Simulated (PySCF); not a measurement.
This PySCF input asks for the NMR shieldings of `CCO[Si@H](N)CC`, C₄H₁₃NOSi; the geometry comes from PBE0-D3(BJ)/def2-SVP.

```python
import basis_set_exchange as bse
import numpy as np
from pyscf import gto, dft
from pyscf.prop import nmr

atoms = """
C     1.763077   -1.343663    0.816988
C     1.986536   -0.149147   -0.089047
O     0.970645   -0.012921   -1.048117
Si   -0.370813    0.976398   -0.894853
N     0.020130    2.521443   -0.244328
C    -1.670262    0.217590    0.229292
C    -2.066234   -1.205664   -0.154165
H     1.658438   -2.262540    0.220572
H     0.849150   -1.224235    1.419444
H     2.610955   -1.474271    1.507594
H     2.943148   -0.268079   -0.627588
H     2.075339    0.775257    0.514148
H    -0.856117    1.079861   -2.299637
H    -0.224466    2.805202    0.694714
H     0.601639    3.201861   -0.715807
H    -1.285379    0.244067    1.265404
H    -2.551753    0.882773    0.220418
H    -1.199610   -1.883894   -0.126680
H    -2.833756   -1.616449    0.520517
H    -2.473064   -1.247613   -1.177234
"""
names = dict.fromkeys(["C", "O", "Si", "N", "H"], "pcSseg-1")
basis = {el: gto.basis.parse(bse.get_basis(n, elements=[el], fmt="nwchem")) for el, n in names.items()}
mol = gto.M(atom=atoms, basis=basis, charge=0, verbose=0)
mf = dft.RKS(mol, xc="PBE0")
mf.grids.level = 2
mf.grids.alignment = dft.numint.BLKSIZE   # the property module wants whole blocks of grid points
mf.conv_tol = 1e-9
mf.kernel()

calc = nmr.RKS(mf)   # GIAO
C = mf.mo_coeff
Co = C[:, mf.mo_occ > 0]
resp = mf.gen_response(singlet=True, hermi=2)
def vind(x):   # induced exchange potential for any number of trial vectors
    d = np.einsum("pi,xij,qj->xpq", C, 2 * x.reshape(-1, C.shape[1], Co.shape[1]), Co, optimize=True)
    return np.einsum("xpq,pi,qj->xij", resp(d - d.transpose(0, 2, 1)), C, Co, optimize=True).ravel()
mo1, _ = nmr.rhf.solve_mo1(calc, with_cphf=vind)
sigma = calc.kernel(mo1)
for i, s in enumerate(sigma):   # ppm
    w = np.linalg.eigvalsh((s + s.T) / 2)
    print("%2d %-2s iso %8.1f  s11 %8.1f  s22 %8.1f  s33 %8.1f" % (i, mol.atom_pure_symbol(i), w.mean(), *w))
```

**Question.** Give the expected output.

**Answer.** 
```
 0 C  iso    163.0  s11    145.5  s22    161.0  s33    182.4
 1 C  iso    126.9  s11     93.8  s22    119.9  s33    167.0
 2 O  iso    270.1  s11    241.9  s22    257.5  s33    311.0
 3 Si iso    368.1  s11    342.3  s22    370.8  s33    391.2
 4 N  iso    243.1  s11    213.8  s22    240.8  s33    274.6
 5 C  iso    174.6  s11    168.6  s22    173.9  s33    181.3
 6 C  iso    176.0  s11    170.8  s22    171.6  s33    185.5
 7 H  iso     29.7  s11     26.7  s22     27.7  s33     34.8
 8 H  iso     30.2  s11     26.1  s22     30.6  s33     34.0
 9 H  iso     30.3  s11     26.4  s22     27.1  s33     37.5
10 H  iso     27.6  s11     22.0  s22     27.0  s33     33.8
11 H  iso     27.2  s11     22.2  s22     28.4  s33     31.0
12 H  iso     26.6  s11     23.3  s22     24.2  s33     32.4
13 H  iso     30.6  s11     24.0  s22     27.5  s33     40.4
14 H  iso     30.7  s11     23.5  s22     25.6  s33     43.0
15 H  iso     31.0  s11     27.9  s22     29.8  s33     35.2
16 H  iso     30.9  s11     25.4  s22     30.1  s33     37.1
17 H  iso     30.1  s11     24.6  s22     30.4  s33     35.4
18 H  iso     30.1  s11     25.2  s22     27.3  s33     37.8
19 H  iso     30.4  s11     26.0  s22     28.0  s33     37.1
```

These numbers come from an equivalent density-fitted implementation of the same equations, which agrees with the script to about 0.01 ppm for H and up to a few tenths of a ppm for heavy atoms, so last digits may differ.

**Question.** Turn these shieldings into chemical shifts. Scale: TMS for ¹³C (σref 184.41) and ²⁹Si (σref 351.99) and ¹H (σref 31.27); H2O for ¹⁷O (σref 334.56); ¹⁵N (σref 265.67) against NH3 (reference shieldings calculated alike).

**Answer.** Averaging equivalent atoms: C 1: 57.5; C 0: 21.4; C 5: 9.8; C 6: 8.4; O 2: 64.4; Si 3: -16.1; N 4: 22.6; H 12: 4.66; H 11: 4.08; H 10: 3.62; H 7/8/9: 1.17; H 17/18/19: 1.06; H 13/14: 0.59; H 16: 0.40; H 15: 0.31 ppm. Experimental scales use liquid or dissolved standards, which lie at an offset from isolated NH3 (liquid NH3: subtract about 20 ppm) and H2O (liquid H2O: subtract about 36 ppm).

Size and cost of the density-fitted run: 191 basis functions, 23 s wall time on 1 thread of an Arm Neoverse V2, shared host; peak memory 0.95 GiB.
